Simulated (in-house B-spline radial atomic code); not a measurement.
The astatine ion At⁸⁺: [Kr] (4d3/2)3 (4d5/2)6 4f14 5s2 5p6 5d10 (with a hole in an inner shell)

All numbers are computed (Dirac-Hartree-Fock, average of the jj configuration; Fermi nucleus of rms radius 5.53912 fm) with a radial B-spline atomic code at the basis-set limit, not measured.

Screening seen three ways: the hydrogenic charge with the same mean radius, Z_r = [3n² - l(l+1)]/(2<r>), the one with the same energy, Z_e = n√(-2ε), and Slater's rules. Values are occupation-weighted means over j. An effective charge above Z reflects the relativistic contraction of the inner shells.

```json
{"shell": "1s", "electrons": "2", "ε (eV)": "-96522", "<r> (bohr)": "0.01529", "Z_r": "98.11", "Z_e": "84.23", "Slater": "84.70"}
{"shell": "2s", "electrons": "2", "ε (eV)": "-17765", "<r> (bohr)": "0.06356", "Z_r": "94.41", "Z_e": "72.27", "Slater": "80.85"}
{"shell": "2p", "electrons": "6", "ε (eV)": "-15323", "<r> (bohr)": "0.0582", "Z_r": "85.91", "Z_e": "67.12", "Slater": "80.85"}
{"shell": "3s", "electrons": "2", "ε (eV)": "-4508.5", "<r> (bohr)": "0.165", "Z_r": "81.81", "Z_e": "54.61", "Slater": "73.75"}
{"shell": "3p", "electrons": "6", "ε (eV)": "-3794.5", "<r> (bohr)": "0.167", "Z_r": "74.84", "Z_e": "50.10", "Slater": "73.75"}
{"shell": "3d", "electrons": "10", "ε (eV)": "-3010.6", "<r> (bohr)": "0.1529", "Z_r": "68.67", "Z_e": "44.63", "Slater": "63.85"}
{"shell": "4s", "electrons": "2", "ε (eV)": "-1197", "<r> (bohr)": "0.3619", "Z_r": "66.31", "Z_e": "37.52", "Slater": "57.25"}
{"shell": "4p", "electrons": "6", "ε (eV)": "-954.96", "<r> (bohr)": "0.3842", "Z_r": "59.87", "Z_e": "33.51", "Slater": "57.25"}
{"shell": "4d", "electrons": "9", "ε (eV)": "-659.74", "<r> (bohr)": "0.4041", "Z_r": "51.96", "Z_e": "27.85", "Slater": "46.20"}
{"shell": "4f", "electrons": "14", "ε (eV)": "-347", "<r> (bohr)": "0.4109", "Z_r": "43.81", "Z_e": "20.20", "Slater": "35.45"}
{"shell": "5s", "electrons": "2", "ε (eV)": "-325.37", "<r> (bohr)": "0.7854", "Z_r": "47.74", "Z_e": "24.45", "Slater": "28.20"}
{"shell": "5p", "electrons": "6", "ε (eV)": "-250.74", "<r> (bohr)": "0.8733", "Z_r": "41.80", "Z_e": "21.46", "Slater": "28.20"}
{"shell": "5d", "electrons": "10", "ε (eV)": "-156.24", "<r> (bohr)": "1.042", "Z_r": "33.10", "Z_e": "16.94", "Slater": "14.85"}
```

The least bound orbital is 5d5/2 at -154.5 eV, and it is also the most diffuse (<r> = 1.054 bohr). The part-filled 4d shell lies below the filled 5d shell in orbital energy.

For the 1s electron the small component carries 10.6 % of the norm, the zero-frequency Breit interaction raises the level by 388.3 eV, self-energy by 255.9 eV, and vacuum polarisation lowers it by 57.18 eV.

Run time: the calculation behind this needed 1.9 s (wall time) on one thread (processor not recorded).
